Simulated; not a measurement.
All-electron atom: the niobium ion Nb11+ in [Ar] 3d(3/2: 3, 5/2: 6) 4s2 4p(1/2: 1, 3/2: 0) (not the ground configuration).

Method: Dirac Kohn-Sham, BLYP, spin-unpolarised, spherical densities, finite nucleus; Fermi nuclear charge, rms radius 4.324 fm; computed with a radial shooting solver on a logarithmic mesh with Libxc functionals.

Energy parts (eV):
part                       energy
total                 -102731.422
kinetic                106397.107
electron-nucleus      -241049.870
Hartree                 34957.962
exchange-correlation    -3036.621

Orbitals (lengths in bohr, moments of r in powers of bohr; r(max) is where P^2 peaks):
orbital  occ.  eigenvalue (eV)   r(max)     <r^2>  <1/r>  small-component weight
1s1/2       2        -19048.08  0.02349  0.001757  42.40                2.23e-02
2s1/2       2        -2871.864   0.1333   0.02933  9.633                4.56e-03
2p1/2       2        -2656.604   0.1038   0.02219  9.608                4.57e-03
2p3/2       4        -2560.621   0.1075   0.02356  9.171                4.42e-03
3s1/2       2        -664.9424   0.3928    0.2186  3.326                1.24e-03
3p1/2       2        -583.9200   0.3796    0.2157  3.230                1.19e-03
3p3/2       4        -567.7567   0.3886    0.2255  3.126                1.15e-03
3d3/2       3        -425.5477   0.3268    0.2066  2.951                1.04e-03
3d5/2       6        -422.4532   0.3294    0.2095  2.924                1.03e-03
4s1/2       2        -243.6738   0.9490     1.135  1.383                3.74e-04
4p1/2       1        -216.8241   0.9840     1.241  1.309                3.45e-04
4p3/2       0        -213.3346    1.001     1.280  1.282                3.38e-04

The highest occupied level is 4p1/2 at -216.82 eV. Summed over all electrons, <r^2> = 7.359 bohr^2, which gives a Langevin (diamagnetic) susceptibility term of -5.83 x 10^-6 cm^3/mol. The density falls to 0.001 e/bohr^3 at r = 2.13 bohr.

The calculation behind this needed 0.13 s on one thread (processor not recorded).
